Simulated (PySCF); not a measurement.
An unknown is described by computed data only.

Formula: C9H9N.

* UV, first state: lowest singlet excitation: 5.66 eV (219 nm, f = 0.201) [TDDFT wB97X-D/def2-SVPD]
* Valence photoelectron: vertical ionisation energy: 9.25 eV [ΔSCF wB97X-D/def2-SVPD]
* Rotational structure: rotational constants A, B, C: 1.435, 1.369, 0.819 GHz [PBE0-D3(BJ)/def2-SVP]
* 1H NMR: chemical shifts (computed TMS as zero) by class: 5.46 (1 H), 5.39 (1 H), 5.02 (1 H), 5.01 (1 H), 3.48 (2 H), 3.37 (2 H), 2.13 (1 H) ppm [GIAO KT2/pcSseg-1]
* Triplet: lowest triplet excitation (Tamm–Dancoff): 3.57 eV [TDA wB97X-D/def2-SVPD]
* 13C NMR: chemical shifts (computed TMS as zero) by class: 144.5 (1 C), 141.6 (1 C), 116.0 (1 C), 115.2 (1 C), 110.9 (1 C), 78.2 (1 C), 68.2 (1 C), 28.4 (1 C), 25.9 (1 C) ppm [GIAO KT2/pcSseg-1]

Gas-phase values; electronic properties from PySCF, density fitting. Levels stand in brackets. Isolated species at its PBE0-D3(BJ)/def2-SVP geometry (one conformer only). Each NMR value is the plain mean over a class of atoms that symmetry, rotation or inversion makes alike.

**Question.** What is the compound? Reason from the data.

**Answer.** Numbering: `[CH:1]#[C:2][CH2:3][C:4](=[CH2:5])[C:6](=[CH2:7])[CH2:8][C:9]#[N:10]`. Its formula, C9H9N, gives 6 degrees of unsaturation: 0 rings and 6 π bonds in the structure found. 9 carbons fall into 9 classes; from least to most shielded: fully substituted alkene carbon [C4] (144.5 ppm), fully substituted alkene carbon [C6] (141.6 ppm), terminal =CH2 carbon [C7] (116.0 ppm), terminal =CH2 carbon [C5] (115.2 ppm), nitrile carbon [C9] (110.9 ppm), alkyne carbon [C2] (78.2 ppm), terminal alkyne carbon [C1] (68.2 ppm), allylic carbon [C3] (28.4 ppm), sp3 carbon next to a nitrile [C8] (25.9 ppm). Hydrogen classes from least to most shielded: 1 H on a terminal =CH2 carbon, C7 (5.46 ppm), 1 H on a terminal =CH2 carbon, C5 (5.39 ppm), 1 H on a terminal =CH2 carbon, C5 (5.02 ppm), 1 H on a terminal =CH2 carbon, C7 (5.01 ppm), 2 H on an allylic carbon, C3 (3.48 ppm, a mean of values up to 0.6 ppm apart in this geometry), 2 H on an sp3 carbon next to a nitrile, C8 (3.37 ppm, a mean of values up to 1.0 ppm apart in this geometry), 1 H on a terminal alkyne carbon, C1 (2.13 ppm). The first electron is taken from the HOMO, whose largest Löwdin shares are 0.25 on a terminal =CH2 carbon, 0.22 on a terminal =CH2 carbon, 0.19 on a fully substituted alkene carbon and 0.16 on a fully substituted alkene carbon. The optimised geometry has point group C1 and is an asymmetric top. Structure: `C#CCC(=C)C(=C)CC#N`. Computed isomers that give other values at the same levels: `Cc1ccc2cc[nH]c2c1` (rotational constant A: 3.423 GHz; this holds for the one conformer computed); `Cc1ccc2[nH]ccc2c1` (rotational constant A: 3.468 GHz; this holds for the one conformer computed); `C#CC1([C@]2(C=C)C=N2)CC1` (rotational constant A: 1.646 GHz; this holds for the one conformer computed). The assignments are read from this structure; whether some other isomer fits the data as well wasn't checked.

Conformer computed: `[CH:1]#[C:2][CH2:3][C:4](=[CH2:5])[C:6](=[CH2:7])[CH2:8][C:9]#[N:10]`: C2–C3–C4–C5 99°, C3–C4–C6–C7 -139°, C4–C6–C8–C9 -81°.

Wall times with 19 atoms in the input: KT2/pcSseg-1 NMR shielding, 63 s; PBE0-D3(BJ)/def2-SVP geometry optimisation (4 runs), 2.6 to 4.4 min each; TDDFT wB97X-D/def2-SVPD, 9.9 min. They ran on one thread (processor not recorded). This isn't a like-for-like benchmark.
